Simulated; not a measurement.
All-electron atom: Sn+ in [Kr] 4d9.75 5s2 5p1 6s0.25 (fractional occupations, a model configuration).

Calculated with a radial shooting solver on a logarithmic mesh with Libxc functionals: scalar-relativistic Kohn-Sham, OLYP, spin-polarised, spherical densities, point nucleus; open shells are filled with parallel spins first (spin-orbit coupling, left out, can overturn this in heavy ions).

Energy parts (eV):
part                       energy
total                 -168142.251
kinetic                175558.485
electron-nucleus      -406071.510
Hartree                 66914.770
exchange-correlation    -4543.996

Orbitals (lengths in bohr, moments of r in powers of bohr; r(90%) holds 90 % of the orbital's charge):
orbital	occ.	eigenvalue (eV)	r(90%)
1s up	1	-29022.66	0.0522
1s down	1	-29022.63	0.0522
2s up	1	-4394.731	0.194
2s down	1	-4394.653	0.194
2p up	3	-3946.930	0.178
2p down	3	-3946.857	0.178
3s up	1	-857.6255	0.499
3s down	1	-857.5692	0.499
3p up	3	-711.2837	0.507
3p down	3	-711.2183	0.507
3d up	5	-486.3116	0.495
3d down	5	-486.2260	0.495
4s up	1	-145.1943	1.18
4s down	1	-144.9311	1.18
4p up	3	-100.8906	1.30
4p down	3	-100.6321	1.30
4d up	5	-36.7325	1.68
4d down	4.75	-36.4169	1.67
5s up	1	-19.3956	3.30
5s down	1	-18.3315	3.35
5p up	1	-11.4842	4.14
5p down	0	-10.5592	4.44
6s up	0.25	-4.7240	8.79
5d up	0	-3.6316	8.38
6p up	0	-3.2954	11.3

The highest occupied level is 6s up at -4.724 eV. The configuration is held as typed, so some empty levels lie below it. The density falls to 0.001 e/bohr^3 at r = 4.25 bohr. Summed over all electrons, <r^2> = 53.51 bohr^2, which gives a Langevin (diamagnetic) susceptibility term of -42.4 x 10^-6 cm^3/mol. Spin moment in Bohr magnetons: 1.5.

Cost: the run behind this needed 0.15 s of wall time on one thread (processor not recorded).
